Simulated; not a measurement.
Task: The table gives one normalised radial function P(r) = r R(r) of Fr35+ in [Kr] 4d10 4f6 (r in bohr). Calculated with a radial shooting solver on a logarithmic mesh with Libxc functionals: scalar-relativistic Kohn-Sham, SCAN, spin-unpolarised, spherical densities, finite nucleus; meta-GGA in the generalised Kohn-Sham scheme; Fermi nuclear charge, rms radius 5.6951 fm.

r,P
0.001106,0.0000
0.001429,0.0000
0.00186,0.0000
0.002403,0.0000
0.003104,0.0000
0.004042,0.0000
0.005221,0.0000
0.006798,0.0001
0.008781,0.0002
0.01134,0.0005
0.01477,0.0013
0.01908,0.0032
0.02484,0.0080
0.03209,0.0188
0.04146,0.0427
0.05398,0.0950
0.06973,0.1952
0.09007,0.3737
0.1173,0.6680
0.1515,1.0543
0.1973,1.4840
0.2548,1.7747
0.3292,1.7733
0.4286,1.4081
0.5537,0.8536
0.7153,0.3632
0.9314,0.0926
1.203,0.0132
1.567,0.0008
2.024,0.0000

Which n and l does it have? It may be an empty orbital.

Result: n = 4, l = 3: the number of nodes gives n - l - 1 = 0, the rise at small r (about r^(l+1), flatter next to the nucleus through relativity) gives l, and the extent must fit the shell. The curve is that of 4f. 4f: eigenvalue -1415.5 eV, 0 radial nodes, <r> = 0.343 bohr, 90 % of the charge inside 0.518 bohr.

Time and hardware: the calculation behind this took 0.1 s of wall time on one thread of Arm Neoverse V2. The host was shared with other jobs.
